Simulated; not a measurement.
Values are calculated unless marked as measured or tabulated.
All-electron atom: No28+ in [Xe] 4f14 5d6 (the NIST ground configuration).

Level of theory: scalar-relativistic Kohn-Sham, LDA (Slater exchange, VWN5 correlation), spin-polarised, spherical densities, finite nucleus; open shells are filled with parallel spins first (spin-orbit coupling, left out, can overturn this in heavy ions); Fermi nuclear charge, rms radius 5.9 fm (estimated from 0.836 A^(1/3) + 0.57 fm) (a radial shooting solver on a logarithmic mesh with Libxc functionals).

Energy parts (hartree):
part                       energy
total                 -36209.4521
kinetic                44802.2469
electron-nucleus      -91549.9749
Hartree                11059.7845
exchange-correlation    -521.5086

Orbitals (lengths in bohr, moments of r in powers of bohr; r(90%) holds 90 % of the orbital's charge):
orbital  occ.  eigenvalue (hartree)  r(90%)
1s up       1             -5535.052  0.0218
1s down     1             -5535.050  0.0218
2s up       1             -1101.744  0.0766
2s down     1             -1101.692  0.0766
2p up       3             -883.4020  0.0770
2p down     3             -883.3548  0.0770
3s up       1             -308.1133   0.186
3s down     1             -308.0834   0.186
3p up       3             -248.8553   0.199
3p down     3             -248.8242   0.199
3d up       5             -205.4600   0.188
3d down     5             -205.4175   0.188
4s up       1             -103.1526   0.385
4s down     1             -103.1016   0.385
4p up       3             -83.75941   0.424
4p down     3             -83.70831   0.424
4d up       5             -67.16960   0.446
4d down     5             -67.11053   0.446
4f up       7             -50.71696   0.442
4f down     7             -50.65804   0.442
5s up       1             -43.90844   0.735
5s down     1             -43.71254   0.734
5p up       3             -37.13116   0.817
5p down     3             -36.91186   0.817
5d up       5             -30.76193   0.897
5d down     1             -30.53731   0.897

The highest occupied level is 5d down at -830.96 eV. Spin moment in Bohr magnetons: 4. For comparison, the ionisation energy in NIST's Atomic Spectra Database is 840 eV (theoretical). In exact Kohn-Sham theory the highest level is minus the ionisation energy, but local and semilocal functionals leave it too shallow, through self-interaction and a potential that decays too fast; potentials with the right tail come closer. The density falls to 0.001 e/bohr^3 at r = 1.49 bohr. The electron density at the nucleus is 1.629e+07 e/bohr^3 (large components only).

The run behind this took 0.27 s of wall time on one thread (processor not recorded).
